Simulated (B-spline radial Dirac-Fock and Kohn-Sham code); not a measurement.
## Electron momentum distribution of Fr²¹⁺: Compton profiles

System: Fr²¹⁺, configuration [Kr] 4d10 4f14 5s2 5p4.

The run's input, task.json:

```json
{"items": [{
  "Z": 87,
  "q": 21,
  "cfg": [[1, 0, 2], [2, 0, 2], [2, 1, 6], [3, 0, 2], [3, 1, 6], [3, 2, 10], [4, 0, 2], [4, 1, 6], [4, 2, 10], [4, 3, 14], [5, 0, 2], [5, 1, 4]],
  "A": 223,
  "rrms": 5.6951,
  "do": ["scatter"],
  "s": [0.0, 0.05, 0.1, 0.15, 0.2, 0.25, 0.3, 0.35, 0.4, 0.45, 0.5, 0.6, 0.7, 0.8, 0.9, 1.0, 1.1, 1.2, 1.4, 1.6, 1.8, 2.0, 2.5, 3.0, 3.5, 4.0, 5.0, 6.0],
  "pz": [0, 0.1, 0.2, 0.3, 0.4, 0.5, 0.6, 0.8, 1.0, 1.2, 1.4, 1.6, 1.8, 2.0, 2.5, 3.0, 4.0, 5.0, 7.0, 10.0, 15.0, 20.0, 30.0, 40.0, 60.0, 100.0],
  "hv_scatter": [2000, 5000, 8047.8, 17479.3, 20000, 30000, 100000, 500000]
}]}
```

Launch: `python xray_run.py task.json out`

The computed values come from a radial finite-basis atomic code: the impulse approximation on Dirac-Fock orbitals of the configuration average with a finite nucleus. pz is in atomic units of momentum; subshell profiles are per electron, for a selection of subshells; open shells are spread over both j values by their weights.

| pz | J total | J 2s1/2 | J 3p1/2 | J 4p3/2 | J 5p3/2 |
| --- | --- | --- | --- | --- | --- |
| 0 | 4.063 | 0.0289 | 0.0370 | 0.0864 | 0.167 |
| 0.3 | 4.047 | 0.0289 | 0.0370 | 0.0864 | 0.167 |
| 0.4 | 4.035 | 0.0289 | 0.0370 | 0.0863 | 0.167 |
| 0.5 | 4.018 | 0.0289 | 0.0370 | 0.0863 | 0.167 |
| 0.6 | 3.999 | 0.0289 | 0.0370 | 0.0863 | 0.167 |
| 0.8 | 3.949 | 0.0289 | 0.0370 | 0.0863 | 0.165 |
| 1 | 3.886 | 0.0288 | 0.0370 | 0.0861 | 0.162 |
| 1.2 | 3.811 | 0.0288 | 0.0369 | 0.0859 | 0.157 |
| 1.4 | 3.726 | 0.0287 | 0.0369 | 0.0855 | 0.150 |
| 1.6 | 3.632 | 0.0287 | 0.0369 | 0.0849 | 0.140 |
| 1.8 | 3.533 | 0.0286 | 0.0369 | 0.0842 | 0.129 |
| 2 | 3.431 | 0.0285 | 0.0369 | 0.0831 | 0.116 |
| 2.5 | 3.181 | 0.0283 | 0.0368 | 0.0794 | 0.0813 |
| 3 | 2.959 | 0.0280 | 0.0367 | 0.0739 | 0.0508 |
| 4 | 2.614 | 0.0273 | 0.0362 | 0.0584 | 0.0198 |
| 5 | 2.314 | 0.0265 | 0.0353 | 0.0407 | 0.0156 |
| 7 | 1.678 | 0.0244 | 0.0320 | 0.0149 | 0.0107 |
| 10 | 0.9881 | 0.0205 | 0.0238 | 0.00617 | 0.00205 |
| 15 | 0.4918 | 0.0136 | 0.00991 | 0.00436 | 0.00134 |
| 20 | 0.2776 | 0.00788 | 0.00317 | 0.00127 | 0.000428 |
| 30 | 0.1100 | 0.00209 | 0.00136 | 0.000402 | 0.000105 |
| 40 | 0.05242 | 0.000804 | 0.00116 | 0.000308 | 8.31e-05 |
| 60 | 0.01710 | 0.000677 | 0.000413 | 7.69e-05 | 2.10e-05 |
| 100 | 0.003884 | 0.000291 | 4.71e-05 | 4.95e-06 | 1.34e-06 |

J(0) = 4.063. The 5s1/2 subshell gives the largest part, 12 %.

Mean momentum ⟨p⟩ by subshell (a.u.): 1s1/2 100, 2s1/2 35.7, 2p1/2 46.6, 2p3/2 38.7, 3s1/2 17.9, 3p1/2 21.3, 3p3/2 18.9, 3d3/2 22.8, 3d5/2 22.0, 4s1/2 9.50, 4p1/2 10.7, 4p3/2 9.71, 4d3/2 10.9, 4d5/2 10.6, 4f5/2 11.5, 4f7/2 11.3, 5s1/2 5.06, 5p1/2 5.50, 5p3/2 5.14.
